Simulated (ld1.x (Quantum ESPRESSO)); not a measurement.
**PBE ultrasoft dataset for La (Z = 57), fully relativistic all-electron reference.**

The input file (ld1.x (Quantum ESPRESSO) 7.5):

```
&input
   title='La', zed=57., rel=2, dft='PBE', iswitch=3,
   config='[Xe] 4f0 5d1 6s0 6p0', rel_dist='average',
   nld=7, rlderiv=3.25, eminld=-6.0, emaxld=5.0, deld=0.02
 /
 &inputp
   pseudotype=3, tm=.true., lloc=-2, rcloc=1.90,
   nlcc=.true., rcore=0.70,
   file_pseudopw='La.UPF', file_wfcaegen='ae.wfc', file_wfcncgen='nc.wfc', file_beta='beta', file_chi='chi', file_wfcusgen='us.wfc'
 /
8
5S  1  0   2.00   0.00  1.95  2.20  0.0
6S  2  0   0.00   0.00  1.95  2.20  0.0
5P  2  1   6.00   0.00  2.25  2.60  0.0
6P  3  1   0.00   0.00  2.25  2.60  0.0
5D  3  2   1.00   0.00  2.35  3.00  0.0
5D  3  2   0.00   0.05  2.35  3.00  0.0
4F  4  3   0.00   0.00  0.95  1.15  0.0
4F  4  3   0.00   3.75  0.95  1.15  0.0
 &test
   configts(1)='4f0 5s2 5p6 5d1 6s0 6p0'
 /
```

Command:

```bash
ld1.x < La.in > La.out
```

Output (shortened: banner, matrices, multipoles, cross overlaps and the repeated all-electron block are left out):

```
Program LD1 v.7.5
     --------------------------- All-electron run ----------------------------

     La
     dirac relativistic calculation

     atomic number is 57.00
     dft =PBE   lsd =0 sic =0 latt =0  beta=0.20 tr2=1.0E-14
     Exchange-correlation= PBE
                           (   1   4   3   4   0   0   0)
     mesh =1253 r(mesh) = 100.17801 a.u. xmin = -7.00 dx = 0.01250
     1 Ry =  13.60569312 eV, c = 137.03599908

     n l j   nl                  e(Ry)          e(Ha)          e(eV)
     Spin orbit split results
     1 0 0.5 1S 1( 2.00)     -2846.7927     -1423.3964    -38732.5880
     2 0 0.5 2S 1( 2.00)      -453.7828      -226.8914     -6174.0295
     2 1 0.5 2P 1( 2.00)      -427.9959      -213.9979     -5823.1805
     2 1 1.5 2P 1( 4.00)      -397.6310      -198.8155     -5410.0451
     3 0 0.5 3S 1( 2.00)       -97.7974       -48.8987     -1330.6012
     3 1 0.5 3P 1( 2.00)       -86.9310       -43.4655     -1182.7571
     3 1 1.5 3P 1( 4.00)       -81.0128       -40.5064     -1102.2357
     4 0 0.5 4S 1( 2.00)       -20.4967       -10.2483      -278.8718
     4 1 0.5 4P 1( 2.00)       -16.4987        -8.2494      -224.4767
     4 1 1.5 4P 1( 4.00)       -15.2397        -7.6198      -207.3464
     3 2 1.5 3D 1( 4.00)       -61.9900       -30.9950      -843.4165
     3 2 2.5 3D 1( 6.00)       -60.7239       -30.3620      -826.1914
     5 0 0.5 5S 1( 2.00)        -3.7829        -1.8915       -51.4691
     5 1 0.5 5P 1( 2.00)        -2.6949        -1.3475       -36.6664
     5 1 1.5 5P 1( 4.00)        -2.5083        -1.2542       -34.1278
     4 2 1.5 4D 1( 4.00)        -8.6877        -4.3438      -118.2015
     4 2 2.5 4D 1( 6.00)        -8.4690        -4.2345      -115.2269
     4 3 2.5 4F 1( 0.00)        -1.2584        -0.6292       -17.1213
     4 3 3.5 4F 1( 0.00)        -1.2378        -0.6189       -16.8413
     5 2 1.5 5D 1( 0.40)        -1.0904        -0.5452       -14.8355
     5 2 2.5 5D 1( 0.60)        -1.0725        -0.5363       -14.5924
     6 0 0.5 6S 1( 0.00)        -0.9935        -0.4967       -13.5167
     6 1 0.5 6P 1( 0.00)        -0.7507        -0.3753       -10.2138
     6 1 1.5 6P 1( 0.00)        -0.7223        -0.3611        -9.8271
     Averaged results
     1 0     1S 1( 2.00)     -2846.7927     -1423.3964    -38732.5880
     2 0     2S 1( 2.00)      -453.7828      -226.8914     -6174.0295
     2 1     2P 1( 6.00)      -407.7526      -203.8763     -5547.7569
     3 0     3S 1( 2.00)       -97.7974       -48.8987     -1330.6012
     3 1     3P 1( 6.00)       -82.9856       -41.4928     -1129.0762
     4 0     4S 1( 2.00)       -20.4967       -10.2483      -278.8718
     4 1     4P 1( 6.00)       -15.6594        -7.8297      -213.0565
     3 2     3D 1(10.00)       -61.2304       -30.6152      -833.0814
     5 0     5S 1( 2.00)        -3.7829        -1.8915       -51.4691
     5 1     5P 1( 6.00)        -2.5705        -1.2853       -34.9740
     4 2     4D 1(10.00)        -8.5565        -4.2782      -116.4167
     4 3     4F 1( 0.00)        -1.2466        -0.6233       -16.9613
     5 2     5D 1( 1.00)        -1.0797        -0.5398       -14.6896
     6 0     6S 1( 0.00)        -0.9935        -0.4967       -13.5167
     6 1     6P 1( 0.00)        -0.7318        -0.3659        -9.9560

     final scf error:  9.2E-15 reached in  21 iterations

     Etot =  -16993.783834 Ry,   -8496.891917 Ha, -231212.207846 eV

     Ekin =   18187.557799 Ry,    9093.778899 Ha,  247454.330065 eV
     Encl =  -41294.425458 Ry,  -20647.212729 Ha, -561839.280478 eV
     Eh   =    6520.275773 Ry,    3260.137886 Ha,   88712.871243 eV
     Exc  =    -407.191947 Ry,    -203.595974 Ha,   -5540.128677 eV

     normalization and overlap integrals

     s(1S/1S) =  1.000000  <r> =   0.0251  <r2> =    0.0009  r(max) =   0.0161
     s(2S/2S) =  1.000000  <r> =   0.1070  <r2> =    0.0136  r(max) =   0.0914
     s(2P/2P) =  1.000000  <r> =   0.0899  <r2> =    0.0100  r(max) =   0.0694
     s(2P/2P) =  1.000000  <r> =   0.0960  <r2> =    0.0112  r(max) =   0.0748
     s(3S/3S) =  1.000000  <r> =   0.2848  <r2> =    0.0928  r(max) =   0.2610
     s(3P/3P) =  1.000000  <r> =   0.2747  <r2> =    0.0877  r(max) =   0.2483
     s(3P/3P) =  1.000000  <r> =   0.2867  <r2> =    0.0953  r(max) =   0.2578
     s(4S/4S) =  1.000000  <r> =   0.6541  <r2> =    0.4828  r(max) =   0.6108
     s(4P/4P) =  1.000000  <r> =   0.6746  <r2> =    0.5175  r(max) =   0.6184
     s(4P/4P) =  1.000000  <r> =   0.7015  <r2> =    0.5594  r(max) =   0.6421
     s(3D/3D) =  1.000000  <r> =   0.2577  <r2> =    0.0785  r(max) =   0.2085
     s(3D/3D) =  1.000000  <r> =   0.2615  <r2> =    0.0806  r(max) =   0.2111
     s(5S/5S) =  1.000000  <r> =   1.5544  <r2> =    2.7108  r(max) =   1.4112
     s(5P/5P) =  1.000000  <r> =   1.7376  <r2> =    3.4091  r(max) =   1.5403
     s(5P/5P) =  1.000000  <r> =   1.8130  <r2> =    3.7108  r(max) =   1.5991
     s(4D/4D) =  1.000000  <r> =   0.7619  <r2> =    0.6733  r(max) =   0.6666
     s(4D/4D) =  1.000000  <r> =   0.7715  <r2> =    0.6902  r(max) =   0.6750
     s(4F/4F) =  1.000000  <r> =   1.1470  <r2> =    1.7226  r(max) =   0.7367
     s(4F/4F) =  1.000000  <r> =   1.1579  <r2> =    1.7577  r(max) =   0.7460
     s(5D/5D) =  1.000000  <r> =   2.5691  <r2> =    7.6187  r(max) =   2.1053
     s(5D/5D) =  1.000000  <r> =   2.6045  <r2> =    7.8283  r(max) =   2.1318
     s(6S/6S) =  1.000000  <r> =   3.7602  <r2> =   15.7537  r(max) =   3.4279
     s(6P/6P) =  1.000000  <r> =   4.3975  <r2> =   21.5577  r(max) =   4.0328
     s(6P/6P) =  1.000000  <r> =   4.5425  <r2> =   22.9888  r(max) =   4.1869

     ------------------------ End of All-electron run ------------------------

     --------------------- Generating US pseudopotential ---------------------

      Generating local potential from pseudized AE potential:
      Matching radius rcloc =   1.9000
      Enforcing V''(0)=0 (lloc=-2)

      Local pseudo, rcloc= 1.881 Estimated cut-off energy=     8.78 Ry

      Computing core charge for nlcc:

       r > 0.70 : true rho core
       r < 0.70 : rho core = a sin(br)/r    a=  59.33  b=   3.27

      Integrated core pseudo-charge :  21.82

     Fully relativistic calculation: |psi|^2

     Wfc 5S LC norm =  0.99980021 SC norm =  0.00019975 missing  0.00000004

     Wfc 6S LC norm =  0.99996049 SC norm =  0.00003723 missing  0.00000228

     Wfc 5P LC norm =  0.99983970 SC norm =  0.00016023 missing  0.00000007

     Wfc 5P LC norm =  0.99985186 SC norm =  0.00014787 missing  0.00000027

     Wfc 6P LC norm =  0.99997038 SC norm =  0.00002922 missing  0.00000040

     Wfc 6P LC norm =  0.99997189 SC norm =  0.00002455 missing  0.00000356

     Wfc 5D LC norm =  0.99992535 SC norm =  0.00007458 missing  0.00000007

     Wfc 5D LC norm =  0.99992728 SC norm =  0.00007004 missing  0.00000268

     Wfc 4F LC norm =  0.99968873 SC norm =  0.00031127 missing  0.00000000

     Wfc 4F LC norm =  0.99969307 SC norm =  0.00030673 missing  0.00000020

      Wfc   5S  rcut= 1.929  Using Troullier-Martins method
      Wfc-us  5S rcutus= 2.186  Estimated cut-off energy=    11.18 Ry

      Wfc   6S  rcut= 1.929  Using Troullier-Martins method
      Wfc-us  6S rcutus= 2.186  Estimated cut-off energy=    21.61 Ry

      Wfc   5P  rcut= 2.241  Using Troullier-Martins method
      Wfc-us  5P rcutus= 2.604  Estimated cut-off energy=    12.57 Ry

      Wfc   5P  rcut= 2.241  Using Troullier-Martins method
      Wfc-us  5P rcutus= 2.604  Estimated cut-off energy=    12.45 Ry

      Wfc   6P  rcut= 2.241  Using Troullier-Martins method
      Wfc-us  6P rcutus= 2.604  Estimated cut-off energy=    23.15 Ry

      Wfc   6P  rcut= 2.241  Using Troullier-Martins method
      Wfc-us  6P rcutus= 2.604  Estimated cut-off energy=    22.61 Ry

      Wfc   5D  rcut= 2.356  Using Troullier-Martins method
      Wfc-us  5D rcutus= 3.025  Estimated cut-off energy=    12.71 Ry

      Wfc   5D  rcut= 2.356  Using Troullier-Martins method
      Wfc-us  5D rcutus= 3.025  Estimated cut-off energy=    12.68 Ry

      Wfc   5D  rcut= 2.356  Using Troullier-Martins method
      Wfc-us  5D rcutus= 3.025  Estimated cut-off energy=    21.13 Ry

      Wfc   5D  rcut= 2.356  Using Troullier-Martins method
      Wfc-us  5D rcutus= 3.025  Estimated cut-off energy=    20.84 Ry

      Wfc   4F  rcut= 0.958  Using Troullier-Martins method
      Wfc-us  4F rcutus= 1.141  Estimated cut-off energy=   119.45 Ry

      Wfc   4F  rcut= 0.958  Using Troullier-Martins method
      Wfc-us  4F rcutus= 1.141  Estimated cut-off energy=   119.40 Ry

      Wfc   4F  rcut= 0.958  Using Troullier-Martins method
      Wfc-us  4F rcutus= 1.141  Estimated cut-off energy=   186.97 Ry

      Wfc   4F  rcut= 0.958  Using Troullier-Martins method
      Wfc-us  4F rcutus= 1.141  Estimated cut-off energy=   185.91 Ry

     ------------------- End of pseudopotential generation -------------------

     Computing logarithmic derivative in   3.24047
     Computing logarithmic derivative in   3.24047
     Computing the partial wave expansion
     R is outside the sphere for l=    0 j= 0.50
     R is outside the sphere for l=    0 j= 0.50
     R is outside the sphere for l=    1 j= 0.50
     R is outside the sphere for l=    1 j= 0.50
     R is outside the sphere for l=    1 j= 1.50
     R is outside the sphere for l=    1 j= 1.50
     R is outside the sphere for l=    2 j= 1.50
     R is outside the sphere for l=    2 j= 1.50
     R is outside the sphere for l=    2 j= 2.50
     R is outside the sphere for l=    2 j= 2.50
     R is outside the sphere for l=    3 j= 2.50
     R is outside the sphere for l=    3 j= 2.50
     R is outside the sphere for l=    3 j= 3.50
     R is outside the sphere for l=    3 j= 3.50

     ---------------------- Testing the pseudopotential ----------------------

     La
     dirac relativistic calculation

     atomic number is 57.00   valence charge is 11.00
     dft =PBE   lsd =0 sic =0 latt =0  beta=0.20 tr2=1.0E-14
     mesh =1253 r(mesh) = 100.17801 xmin = -7.00 dx = 0.01250

     n l  j  nl             e AE (Ry)       e PS (Ry)    De AE-PS (Ry)
     4 3 2.5 4F   1( 0.00)       -1.25839       -1.25839       -0.00000
     4 3 3.5 4F   1( 0.00)       -1.23781       -1.23781        0.00000
     1 0 0.5 5S   1( 2.00)       -3.78291       -3.78291       -0.00000
     2 1 0.5 5P   1( 2.00)       -2.69493       -2.69493       -0.00000
     2 1 1.5 5P   1( 4.00)       -2.50834       -2.50834        0.00000
     3 2 1.5 5D   1( 0.40)       -1.09039       -1.09039       -0.00000
     3 2 2.5 5D   1( 0.60)       -1.07252       -1.07252        0.00000
     2 0 0.5 6S   1( 0.00)       -0.99346       -0.88104       -0.11242  !
     3 1 0.5 6P   1( 0.00)       -0.75070       -0.67466       -0.07604  !
     3 1 1.5 6P   1( 0.00)       -0.72228       -0.65337       -0.06891  !

     eps = 6.7E-17  iter =  3

     Etot =  -16993.783834 Ry,   -8496.891917 Ha, -231212.207846 eV
     Etotps =  -122.352305 Ry,     -61.176153 Ha,   -1664.687919 eV

     Ekin =      18.747871 Ry,       9.373936 Ha,     255.077786 eV
     Encl =    -112.229634 Ry,     -56.114817 Ha,   -1526.961955 eV
     Ehrt =      40.004889 Ry,      20.002444 Ha,     544.294241 eV
     Ecxc =     -69.793694 Ry,     -34.896847 Ha,    -949.591578 eV
     (Ecc =     -60.039547 Ry,     -30.019773 Ha,    -816.879649 eV)
     Epseu=       0.918262 Ry,       0.459131 Ha,      12.493588 eV

     ---------------------- End of pseudopotential test ----------------------
```

Generation and configuration tests took about 2.3 s on one core of a shared server CPU.

Transferability test of the new file with ld1.x, input:

```
&input
   title='La', zed=57., rel=2, dft='PBE', iswitch=2,
   config='[Xe] 4f0 5d1 6s0 6p0', rel_dist='average'
 /
 &test
   file_pseudo='La.UPF', nconf=8,
   configts(1)='4f0 5s2 5p6 5d1 6s0 6p0',
   configts(2)='4f0 5s2 5p6 5d1 6s2 6p0',
   configts(3)='4f0 5s2 5p6 5d1 6s1 6p0',
   configts(4)='4f0 5s2 5p6 5d0 6s0 6p0',
   configts(5)='4f0 5s2 5p6 5d1 6s0 6p2',
   configts(6)='4f0 5s2 5p6 5d1 6s0 6p1',
   configts(7)='4f0 5s2 5p6 5d2 6s0 6p0',
   configts(8)='4f0 5s2 5p6 5d0 6s2 6p1'
 /
```

```bash
ld1.x < La.test.in > La.test.out
```

Pseudopotential blocks of its output, shortened (energy terms left out):

```
     ---------------------- Testing the pseudopotential ----------------------

     n l  j  nl             e AE (Ry)       e PS (Ry)    De AE-PS (Ry)
     4 3 2.5 4F   1( 0.00)       -1.25839       -1.25839       -0.00000
     4 3 3.5 4F   1( 0.00)       -1.23781       -1.23781        0.00000
     1 0 0.5 5S   1( 2.00)       -3.78291       -3.78291       -0.00000
     2 1 0.5 5P   1( 2.00)       -2.69493       -2.69493       -0.00000
     2 1 1.5 5P   1( 4.00)       -2.50834       -2.50834        0.00000
     3 2 1.5 5D   1( 0.40)       -1.09039       -1.09039       -0.00000
     3 2 2.5 5D   1( 0.60)       -1.07252       -1.07252        0.00000
     2 0 0.5 6S   1( 0.00)       -0.99346       -0.88104       -0.11242  !
     3 1 0.5 6P   1( 0.00)       -0.75070       -0.67466       -0.07604  !
     3 1 1.5 6P   1( 0.00)       -0.72228       -0.65337       -0.06891  !

     eps = 6.7E-17  iter =  3

     Etot =  -16993.783834 Ry,   -8496.891917 Ha, -231212.207847 eV
     Etotps =  -122.352305 Ry,     -61.176153 Ha,   -1664.687919 eV

     ---------------------- End of pseudopotential test ----------------------
```

The test run then stopped with an error in chargeps: “negative rho”.
